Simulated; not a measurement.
Values are calculated unless marked as measured or tabulated.
Question: Ionisation of the radium ion Ra+, [Rn] 7s1, to [Rn] as the strength of local exchange is varied. Level of theory: scalar-relativistic Kohn-Sham, Slater X-alpha exchange (alpha = 2/3 is LDA exchange), no correlation, spin-unpolarised, spherical densities, point nucleus (a radial shooting solver on a logarithmic mesh with Libxc functionals).

alpha  E(Ra+) (hartree)  exchange (hartree)  IE (eV)  -e of the level emptied (eV)  <r> of it (bohr)
0.65        -24941.6574           -403.5904    9.424                    7.021 (7s)             4.373
0.667       -24952.2912           -414.3209    9.509                    7.105 (7s)             4.353
0.752       -25005.5280           -468.1073    9.943                    7.534 (7s)             4.254
0.962       -25137.5366           -601.9464   11.055                    8.643 (7s)             4.031
?           -25145.1007           -609.6354   11.120                    8.709 (7s)             4.019

Which alpha was used in the last row?

Answer: alpha = 0.974. NIST Atomic Spectra Database: 10.147 eV (measured). The Delta-SCF value meets it near alpha = 0.79. Spin polarisation and multiplet splitting are left out, so open shells lie too high by an amount that depends on their filling.

Beside tabulated values, note that spin-unpolarised runs miss the spin-polarisation part of the exchange energy of open shells, and scalar-relativistic runs lack spin-orbit coupling.

Cost: 10 timed runs behind this took 0.17 to 0.19 s of wall time each (median 0.18 s), on one thread (processor not recorded).
